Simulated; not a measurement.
Coupled-cluster diagnostics for cyclo-(AsH)3 (As3H3).

Geometry of the singlet (PBE-D4/def2-SVP):

Cartesian coordinates in Å:
```
As -1.280 0.713 -0.044
As 1.037 0.461 -0.873
As -0.062 -1.441 0.264
H -0.772 1.330 1.278
H 0.513 -0.030 -2.242
H 0.564 -1.034 1.616
```

Correlated methods freeze 27 core orbitals; core or outer-core shells of As are correlated, in sets that lack core-valence functions.

Question: Estimate the CCSD(T) correlation energy, the shares of MP2 and (T), T1 and the reference's ⟨S²⟩ for: charge 0, singlet, own geometry in def2-TZVPP; and the rough time on 4 threads of Intel Xeon Platinum 8259CL on a shared host.

Answer: 
```json
{"state": "charge 0, singlet, own geometry", "basis": "def2-TZVPP", "correlation (eV)": "-23.151", "MP2 share (%)": "94.5", "(T) share (%)": "4.4", "T1": "0.012", "⟨S²⟩ (pure)": "0.00 (0.00)", "wall time": "50 s"}
```
Customary marks for T1 are 0.02 (closed shells), 0.045 (open shells) and about 0.05 (3d metals). T1 stays under 0.02 throughout.
